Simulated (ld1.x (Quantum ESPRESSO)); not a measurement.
## polonium, TM: configuration errors across variants

* Element: Po
* Generator: ld1.x (Quantum ESPRESSO) 7.5
* Type: norm-conserving Troullier–Martins (Kleinman–Bylander form)
* Functional: BLYP
* Relativity: scalar-relativistic
* Frozen core: [Xe] 4f14 5d10
* Valence charge: 6
* Reference configuration: 6s2 6p4
* Partial waves: 6s (bound): rc 1.45 bohr; 6p (bound): rc 2.10 bohr
* Local potential: all-electron potential smoothed inside 1.10 bohr (lloc = -1)
* Core correction: none

All-electron excitation energies from the reference (eV): (1) 6s2 6p3 9.081; (2) 6s0 6p6 23.340; (3) 6s1 6p5 11.497; (4) 6s2 6p4.3 -1.343.

Tests that are not counted but printed errors over 1 eV. “base”: 6s2 6p1 (pseudo-atom not self-consistent, printed error -23.0 eV).

2 further variants failed, have other tests or another functional or relativity, and are left out.

A true bound ghost makes a file unfit for plane-wave use even where its test errors are small: the radial tests pick states by their node count and pass the ghost by. Where a test does run into it, the solver fails or the error is huge.

Errors AE − PS in meV (a dash: test not solved or not reliable):

```csv
change,(1),(2),(3),(4),bound ghosts
base,+9.5,+233,+37,+1.4,"s, p, d"
wave 6s (bound): rc 1.45 bohr becomes 6s (bound): rc 1.34 bohr,+8.7,+272,+35,+1.4,"s, p, d"
core correction a·sin(br)/r model core inside 1.48 bohr,-7.7,-139,-33,+0.6,"s, p, d"
local potential all-electron potential smoothed inside 2.18 bohr (lloc = -1),+12,+238,–,+1.5,d
core correction a·sin(br)/r model core inside 1.00 bohr,-7.7,-150,-35,+0.6,"s, p, d"
```

**Question.** Give the same row for: all radii scaled by about 0.91 (s 1.32, p 1.92 bohr); local potential all-electron potential smoothed inside 1.00 bohr (lloc = -1).

**Answer.** +7.5, +363, +43, +1.4; bound ghosts: s, p, d. Not counted: 6s2 6p1 (pseudo-atom not self-consistent, printed error -2.2 eV).

Time and hardware: 6 timed runs behind this took 1.6 to 4.7 s of wall time each (median 4.2 s), on one thread (processor not recorded).
